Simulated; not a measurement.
The numbers below are computed, except where a source is named.
Ac I, 89 electrons, occupied as [Rn] 6d1 7s2 (the NIST ground configuration). Level of theory: Dirac Kohn-Sham, PBE, spin-unpolarised, spherical densities, point nucleus; open shells fill j = l - 1/2 first (a radial shooting solver on a logarithmic mesh with Libxc functionals).

Unscreened Slater integrals over Kohn-Sham orbitals (hartree). Large and small components are both included. Empty in this configuration: 6d5/2.

integral            value
F0(6d3/2,6d3/2)   0.26265
F2(6d3/2,6d3/2)   0.13343
F0(6d3/2,7s1/2)   0.22665
G2(6d3/2,7s1/2)  0.089892
F0(6d3/2,6p3/2)   0.31807
F2(6d3/2,6p3/2)   0.14244
G1(6d3/2,6p3/2)   0.15372
G3(6d3/2,6p3/2)  0.095097
F0(6d3/2,6p1/2)   0.32616
G1(6d3/2,6p1/2)   0.12017
F0(6d3/2,6d5/2)   0.25476
F2(6d3/2,6d5/2)   0.12886
G2(6d3/2,6d5/2)   0.12859
G4(6d3/2,6d5/2)  0.083594
F0(7s1/2,7s1/2)   0.20699
F0(7s1/2,6p3/2)   0.25401
G1(7s1/2,6p3/2)  0.028041
F0(7s1/2,6p1/2)   0.25761
G1(7s1/2,6p1/2)  0.017170
F0(7s1/2,6d5/2)   0.22204
G2(7s1/2,6d5/2)  0.093826
F0(6p3/2,6p3/2)   0.43918
F2(6p3/2,6p3/2)   0.23946
F0(6p3/2,6p1/2)   0.46468
G2(6p3/2,6p1/2)   0.24161
F0(6p3/2,6d5/2)   0.30409
F2(6p3/2,6d5/2)   0.13059
G1(6p3/2,6d5/2)   0.13409
G3(6p3/2,6d5/2)  0.083137
F0(6p1/2,6p1/2)   0.49717
F0(6p1/2,6d5/2)   0.31098
G3(6p1/2,6d5/2)  0.064233
F0(6d5/2,6d5/2)   0.24756
F2(6d5/2,6d5/2)   0.12517
F4(6d5/2,6d5/2)  0.081243

Time and hardware: the calculation behind this took 0.2 s on one thread (processor not recorded).
